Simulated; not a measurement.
Reactions of C2H8OSi (`CO[SiH2]C`).

Isolated molecules relaxed with PBE0-D4/def2-TZVP; ΔE leaves out vibrations. CBS: MP2 limit from def2 TZ/QZ plus the TZ coupled-cluster correction, frozen cores. This one scheme is used for every species. Functionals use def2-TZVPP. B3LYP here is the variant with VWN-RPA as its local correlation; programs differ in this. For Se outer-core shells are correlated without core-valence functions, which leaves a few kJ/mol of doubt a bond. Scalar relativity is left out up to krypton. One conformer a species, not always the lowest.

```
                                                         reaction  CCSD(T)/CBS(def2) (kJ/mol)
      `CO[SiH2]C` + `N[Si](O)(O)O` → `CO[Si](N)(O)O` + `CO[SiH3]`                         105
                      `CO[SiH2]C` + ethanol → `CCO[SiH2]OC` + CH₄                        -118
`CO[SiH2]C` + `[CH3][AlH][OH]` → `C[SiH2][Al]([CH3])[OH]` + CH₃OH                          94
       `CO[SiH2]C` + `C[SiH](S)Cl` → `C[SiH2]S[SiH](C)Cl` + CH₃OH                           ?
                     `CO[SiH2]C` + `NCS` → `CO[SiH](C)S` + CH₃NH₂                        -124
               `CO[SiH2]C` + `C#COC=N` → `C#C[SiH](C)OC` + `N=CO`                           ?
                   `CO[SiH2]C` + `C[SeH]` → `CO[SiH2][Se]C` + CH₄                           ?
         `CO[SiH2]C` + `CC(=N)C(N)F` → `CO[SiH](C)N` + `CC(=N)CF`                        -101
          `CO[SiH2]C` + `F[SiH](F)S` → `CO[SiH2]S[SiH](F)F` + CH₄                         -78
             `CO[SiH2]C` + `N[SiH2]F` → `C[SiH2]N[SiH2]F` + CH₃OH                          34
```

(1) Fill in the missing values. (Estimate.)

Largest T1 diagnostic: 0.015, for `C#COC=N`.

## Answers

(1) The program gave: `CO[SiH2]C` + `C[SiH](S)Cl` → `C[SiH2]S[SiH](C)Cl` + CH₃OH: +20.0 kJ/mol; `CO[SiH2]C` + `C#COC=N` → `C#C[SiH](C)OC` + `N=CO`: -167.5 kJ/mol; `CO[SiH2]C` + `C[SeH]` → `CO[SiH2][Se]C` + CH₄: -75.3 kJ/mol.

Wall times of runs on species here (5 to 16 atoms): PBE0-D4/def2-TZVPP single point (27 runs), 0.25 to 8 s each on 2 to 4 threads, plus one NVIDIA H100 GPU for 8 of the runs; PBE0-D4/def2-TZVP vibrational analysis (19 runs), 1.7 s to 4.7 min each on 2 to 4 threads, plus one NVIDIA H100 GPU for 2 of the runs. They ran on various AMD EPYC, Arm Neoverse and Intel Xeon processors (where recorded). Some hosts and some GPUs were shared with other jobs. The program was a development build.
